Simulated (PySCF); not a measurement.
## An excited-state table with gaps

Compound: C2H8BF2NSi.
SMILES with atom numbers: `[CH3:1][N:2]([CH3:3])[SiH2:4][B:5]([F:6])[F:7]` (hydrogens: H8, H9, H10 on C1; H11, H12, H13 on C3; H14, H15 on Si4)

Cartesian coordinates in Å at the PBE0-D3(BJ)/def2-SVP level; atoms count from 1:
```xyz
15
C2H8BF2NSi angstrom
C     -0.7934    0.8400    1.0068
N     -0.4691   -0.2668    0.1405
C     -1.5392   -1.2186   -0.0172
Si     0.8121   -0.1559   -1.0251
B      2.4461    0.7112   -0.1850
F      3.5503    0.8980   -0.8841
F      2.4837    1.1271    1.0686
H     -1.6367    1.4520    0.6267
H      0.0722    1.5048    1.1372
H     -1.0786    0.4785    2.0123
H     -1.2096   -2.0788   -0.6196
H     -1.8629   -1.6065    0.9664
H     -2.4348   -0.7865   -0.5097
H      1.1498   -1.5427   -1.4757
H      0.4983    0.6216   -2.2787
```

Computed, not measured: PySCF, TDDFT CAM-B3LYP/def2-SVPD, vertical, gas phase, core orbitals frozen in the response.

Orbital energies (eV): HOMO-3 -11.53, HOMO-2 -11.16, HOMO-1 -10.39, HOMO -7.87, LUMO 0.11, LUMO+1 0.93, LUMO+2 1.33.

Lowest singlets, with some entries withheld (?).

| state | ν̃ (cm⁻¹) | f | main configurations (H = HOMO, L = LUMO) |
| --- | --- | --- | --- |
| S1 | 40400 | 0.011 | H→L (98%) |
| S2 | 45990 | ? | ? |
| S3 | 52070 | 0.027 | H→L+2 (38%), H→L+1 (31%), H→L+3 (10%) |
| S4 | ? | 0.044 | H-1→L (92%) |
| S5 | 54860 | 0.014 | H→L+3 (65%), H→L+5 (19%) |
| S6 | 57600 | 0.0011 | H→L+4 (74%), H→L+5 (8%) |
| S7 | 59890 | 0.0060 | ? |
| S8 | 61040 | ? | H→L+6 (55%), H→L+5 (30%) |
| S9 | 63850 | ? | H→L+7 (59%), H→L+8 (18%) |
| S10 | ? | 0.115 | ? |

(1) What stands in place of each question mark?

(2) Where do the lowest triplets lie (Tamm–Dancoff)?

(3) What is the mean static polarisability from the same response equations?

(4) What is the vertical ionisation energy by ΔSCF at this level?

Answers

(1) 
- S2: f = 0.010; H→L+1 (60%), H→L+2 (35%)
- S4: ν̃ = 54600 cm⁻¹
- S7: H→L+6 (33%), H→L+5 (23%), H→L+3 (16%)
- S8: f = 0.023
- S9: f = 0.027
- S10: ν̃ = 64840 cm⁻¹; H→L+8 (74%), H→L+7 (16%)

(2) T1 4.63 eV, H→L (81%), H-1→L (16%); T2 5.47 eV, H→L+1 (33%), H→L+2 (33%), H-1→L (21%); T3 5.64 eV, H-1→L (58%), H→L+1 (14%), H→L (13%); T4 6.20 eV, H→L+1 (40%), H→L+2 (24%), H→L+3 (13%). E(S1) − E(T1) = +0.38 eV.

(3) 74.9 au (11.10 Å³), with principal values 64.9, 75.6 and 84.1 au.

(4) 8.53 eV; −ε(HOMO) is 7.87 eV.

One conformer stands for the species.

Timing: the TDDFT CAM-B3LYP/def2-SVPD run behind this (15 atoms in its input) needed 2.6 min on one thread of Arm Neoverse N1, with a peak memory of 1 GiB. The host was shared with other jobs, which can slow a run.
